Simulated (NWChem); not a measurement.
```tsv
	SMILES	formula	geometry optimised at
A	[SH][GeH3]	GeH4S	PBE0/def2-SVP
B	[SH][TiH3]	TiH4S	PBE0/def2-SVP
C	[SH][HfH3]	HfH4S	PBE0/def2-SVP
D	[F][Hf]([F])([F])[Cl]	HfClF3	PBE0/def2-SVP
```

### Question
Rank by lowest singlet excitation energy, lowest first, as NWChem gives it at PBE/def2-SVPD, TDA; def2 core potentials past Kr.

### Answer
B (3.04 eV), C (3.85 eV), A (5.16 eV), D (6.39 eV)
